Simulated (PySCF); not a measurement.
PySCF input:

```python
from pyscf import gto, scf, dft

mol = gto.M(
    atom='''
    B    -0.79352937    0.07341225   -0.00687668
    N     0.75829670   -0.18305443    0.03438040
    H    -1.31063212   -0.66990919   -0.85355781
    H    -1.11257612    1.25287133   -0.29288637
    H    -1.28302308   -0.18833522    1.10157951
    H     1.19392406    0.45212424    0.69991940
    H     1.17187716    0.06756860   -0.86133418
    ''',
    basis='def2-tzvpd',
    charge=-1,
    spin=0,
    verbose=4,
)

mf = dft.RKS(mol, xc='m062x').density_fit(auxbasis='def2-universal-jkfit')
mf.grids.level = 4
mf.conv_tol = 1e-9
mf.max_cycle = 100
mf.max_memory = 1500
mf.kernel()
if not mf.converged:
    mf = mf.newton()
    mf.kernel(mf.make_rdm1())
mf.analyze()
```

**Question.** Which total energy does the run end on?

**Answer.** -82.61646 Eh (M06-2X/def2-TZVPD).

It need not be the lowest isomer of its formula. Whether it binds its extra electron was not tested at this geometry.
